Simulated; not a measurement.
C2H8ClInSe (`[CH3][In-]([CH3])([Cl])[SeH2+]`). Total charge 0; spin multiplicity 1. In: def2 effective core potential.

Z-matrix (Å, degrees):
```
C
In 1 2.142
H 1 1.091 2 109.7
H 1 1.091 2 111.2 3 120.3
H 1 1.090 2 109.1 3 -118.7
C 2 2.143 1 137.8 3 -74.4
Cl 2 2.410 1 109.7 3 84.4
Se 2 3.010 1 97.7 3 174.1
H 6 1.091 2 109.9 1 69.8
H 6 1.090 2 109.0 1 -171.3
H 6 1.091 2 111.2 1 -50.4
H 8 1.471 2 81.1 1 -98.2
H 8 1.468 2 91.3 1 170.9
```

(1) List the harmonic frequencies (cm⁻¹, unscaled) at PBE0-D4/def2-TZVP. (Best estimate.)

(2) Is this a minimum?

(3) Give the ideal-gas thermochemistry at 298.15 K and 1 bar (rigid rotor, harmonic oscillator; point group C1, symmetry number 1).

(4) And at 400, 500, 600, 800 and 1000 K?

(5) Rotational constants (cm⁻¹)?

## Answers

(1) Computed: 45, 59, 63, 69, 74, 94, 105, 108, 121, 299, 328, 341, 490, 535, 679, 699, 724, 745, 1056, 1192, 1195, 1447, 1450, 1450, 1455, 2431, 2459, 3061, 3062, 3152, 3154, 3162, 3164.

(2) Yes, all 33 modes are real.

(3) Zero-point energy 230.1 kJ/mol; H(298) − E = 263.8 kJ/mol; entropy 481.0 J/(mol·K), of which translation 178.3, rotation 127.1, vibration 175.6; G(298) − E = 120.4 kJ/mol. Modes under 100 cm⁻¹ are hindered rotations or soft bends, so the harmonic entropy is rough.

(4) 
```tsv
T (K)	H − E (kJ/mol)	S (J/mol/K)	G − E (kJ/mol)
400	280.7	529.5	68.9
500	298.9	570.2	13.8
600	318.6	605.9	-45.0
800	361.3	667.2	-172.5
1000	407.7	719.0	-311.3
```

(5) 0.04988, 0.02562, 0.02302.

Wall-clock times of runs on this molecule (13 atoms): PBE0-D4/def2-TZVP relaxation, 6.9 min; PBE0-D4/def2-TZVP vibrational analysis, 7.7 min. They ran on 4 threads of Arm Neoverse V1. The hosts were shared, and the program was a development build.
